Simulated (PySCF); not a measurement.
Delta-SCF ions had no search for a lower state. Excitations are Tamm–Dancoff values on a coarser integration grid. The basis has no diffuse functions, so Rydberg states are missing or too high.

Cartesian coordinates (Å):
SMILES: [AlH2][CH]1CC1
```xyz
11

Al     1.8309    -0.4471     0.0931
C      0.1089     0.0639    -0.6071
C     -0.8328     0.9331     0.2307
C     -1.1723    -0.4962     0.0157
H      1.9353    -0.7116     1.6524
H      3.1050    -0.6010    -0.8340
H      0.0188     0.2460    -1.6734
H     -1.4114     1.6817    -0.2944
H     -0.5118     1.2393     1.2188
H     -1.0852    -1.1744     0.8557
H     -1.9855    -0.7338    -0.6576
```
Charge 0, multiplicity 1.

Question: What is the computed S1 excitation (TDA), dipole moment, brightest of the four lowest singlets (TDA), vertical ionisation energy (Delta-SCF) and total energy (M06-2X/def2-TZVP // B3LYP-D3(BJ)/def2-TZVP (PySCF))?

Answer: 
```json
{
  "S1 excitation (TDA)": "5.04 eV",
  "dipole_moment": "0.181 e·Å",
  "brightest of the four lowest singlets (TDA)": "6.37 eV",
  "vertical ionisation energy (Delta-SCF)": "9.86 eV",
  "total_energy": "-9819.98 eV"
}
```
